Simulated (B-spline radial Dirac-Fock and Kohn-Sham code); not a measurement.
**Form factor and incoherent scattering function of Bh³²⁺**

System: bohrium as Bh³²⁺, configuration 1s2 2s2 2p6 3s2 3p6 3d10 4s2 4p6 4d10 4f14 5s2 5p6 5d7 (predicted ground configuration).

Input file task.json (cfg lists n, l and occupation; rrms is the nuclear radius in fm):

```json
{"items": [{
  "Z": 107,
  "q": 32,
  "cfg": [[1, 0, 2], [2, 0, 2], [2, 1, 6], [3, 0, 2], [3, 1, 6], [3, 2, 10], [4, 0, 2], [4, 1, 6], [4, 2, 10], [4, 3, 14], [5, 0, 2], [5, 1, 6], [5, 2, 7]],
  "A": 270,
  "rrms": 5.9733,
  "do": ["scatter"],
  "s": [0.0, 0.05, 0.1, 0.15, 0.2, 0.25, 0.3, 0.35, 0.4, 0.45, 0.5, 0.6, 0.7, 0.8, 0.9, 1.0, 1.1, 1.2, 1.4, 1.6, 1.8, 2.0, 2.5, 3.0, 3.5, 4.0, 5.0, 6.0],
  "pz": [0, 0.1, 0.13, 0.18, 0.25, 0.33, 0.45, 0.6, 0.82, 1.1, 1.5, 2.0, 2.7, 3.6, 4.9, 6.6, 9.0, 12.0, 16.0, 22.0, 30.0],
  "hv_scatter": [2000, 5000, 8047.8, 17479.3, 30000, 200000, 500000, 1000000]
}]}
```

Launch: `python xray_run.py task.json out`

The computed values come from a radial finite-basis atomic code: Dirac-Fock densities. f₀ is the Fourier transform of the spherical electron density, S the Waller-Hartree incoherent function, and s = sin θ/λ.

```
s (Å⁻¹)      f₀       S
      0  75.000   0.000
   0.05  74.852   0.121
    0.1  74.410   0.478
   0.15  73.686   1.056
    0.2  72.694   1.831
   0.25  71.457   2.774
    0.3  69.999   3.850
   0.35  68.352   5.028
    0.4  66.545   6.274
   0.45  64.614   7.562
    0.5  62.590   8.868
    0.6  58.392  11.474
    0.7  54.181  14.016
    0.8  50.134  16.474
    0.9  46.370  18.850
      1  42.952  21.143
    1.1  39.891  23.343
    1.2  37.167  25.431
    1.4  32.565  29.216
    1.6  28.788  32.472
    1.8  25.577  35.300
      2  22.808  37.834
    2.5  17.646  43.421
      3  14.622  48.267
    3.5  12.796  52.380
      4  11.364  55.683
      5   8.745  60.305
      6   6.747  63.400
```

f₀ starts at the number of electrons, 75, and has fallen to half at s ≈ 1.19 Å⁻¹. The sum of ⟨r²⟩ over the electrons is 8.060 bohr².
